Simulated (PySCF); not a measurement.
[Zr(N(CH3)2)(SH)3], neutral singlet in the gas phase. 

Cartesian coordinates (Å):
```xyz
16

Zr    -0.1718     0.0712    -0.4369
N     -1.9999     0.8709    -0.6094
C     -2.9346     0.0777     0.1898
C     -2.5848     1.9938    -1.3252
H     -3.3945     0.6765     1.0007
H     -3.7354    -0.3615    -0.4376
H     -2.3973    -0.7698     0.6718
H     -3.3673     1.6481    -2.0308
H     -3.0520     2.7128    -0.6221
H     -1.8032     2.5209    -1.8955
S      0.3400    -0.3374     1.9477
H      1.6628    -0.4693     1.6525
S     -0.4339    -1.9977    -1.7532
H      0.7530    -2.5317    -1.3550
S      1.5636     1.4805    -1.4878
H      1.4020     0.8191    -2.6661
```
Charge 0, multiplicity 1.

All levels are single points at this geometry (TPSS-D3(BJ)/def2-SVP); Pople sets use spherical d functions. Orbital energies aren't observables, and empty levels follow the basis.

PBE-D3(BJ)/def2-TZVP in PySCF gives HOMO (eV) = -6.04.

**Question.** Estimate the HOMO (eV) from each of these levels: TPSSh-D3(BJ)/def2-TZVP in PySCF; B3LYP/6-31G* (LANL2DZ on Zr) in PySCF; B3LYP/LANL2DZ in PySCF; BP86/6-31G* (LANL2DZ on Zr) in PySCF; SVWN5/6-31G* (LANL2DZ on Zr) in PySCF.

**Answer.** 
| level | HOMO (eV) |
|---|---|
| TPSSh-D3(BJ)/def2-TZVP in PySCF | -6.61 |
| B3LYP/6-31G* (LANL2DZ on Zr) in PySCF | -7.01 |
| B3LYP/LANL2DZ in PySCF | -7.10 |
| BP86/6-31G* (LANL2DZ on Zr) in PySCF | -6.14 |
| SVWN5/6-31G* (LANL2DZ on Zr) in PySCF | -6.12 |
